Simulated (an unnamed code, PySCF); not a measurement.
Breaking the N5–H6 bond in BH6N (SMILES B.N) (multiplicity 1 held, fragments rigid). Energies count from the point at 1.016 Å.
Geometry at that point (charge 0, multiplicity 1):
```xyz
8

B      0.2411     0.7165     0.5414
H      1.0605     0.2665     1.3068
H      0.6902     1.5428    -0.2170
H     -0.7851     1.0601     1.0786
N     -0.1889    -0.5612    -0.4241
H     -0.5824    -1.3176     0.1283
H      0.6167    -0.9253    -0.9248
H     -0.8834    -0.2803    -1.1103
```

Restricted levels (R-, RO-) in cc, def2 and unpolarised 6-31G sets keep to the state of the molecule at rest. U- levels take the lowest unrestricted solution at each point, which mixes spins at long bonds. Curves can end on different states.

Frozen-core correlation. Rows in 3-21G, 6-31G* carry no dispersion term and start afresh at each structure (6-31G* with six Cartesian d functions). MP2/6-31G* freezes PySCF's default core.

Codes used: the unnamed code with Gaussian orbitals; PySCF for 3-21G rows, 6-31G* rows. Values without a source in brackets are computed.

```csv
level,energy at R = 3.251 Å (eV)
R-HF/3-21G,9.414
U-HF/cc-pVTZ,4.097
U-PBE/cc-pVTZ,4.705
U-B3LYP/cc-pVTZ,4.909
R-wB97X-V/cc-pVTZ,7.725
U-wB97X-V/cc-pVTZ,(withheld)
R-MP2/6-31G*,(withheld)
U-MP2/cc-pVTZ,5.350
U-SCS-MP2/cc-pVTZ,5.372
```

Problem. Fill in the missing entries.

Solution. 
- U-wB97X-V/cc-pVTZ, energy at R = 3.251 Å (eV): 5.109
- R-MP2/6-31G*, energy at R = 3.251 Å (eV): 5.916

Doubts at one or more of the structures used: a restricted determinant that unrestricted orbitals would lower (R-HF/3-21G, R-wB97X-V/cc-pVTZ, R-MP2/6-31G*); a spin-contaminated determinant (U-HF/cc-pVTZ, U-PBE/cc-pVTZ, U-B3LYP/cc-pVTZ, U-wB97X-V/cc-pVTZ, U-MP2/cc-pVTZ, U-SCS-MP2/cc-pVTZ).
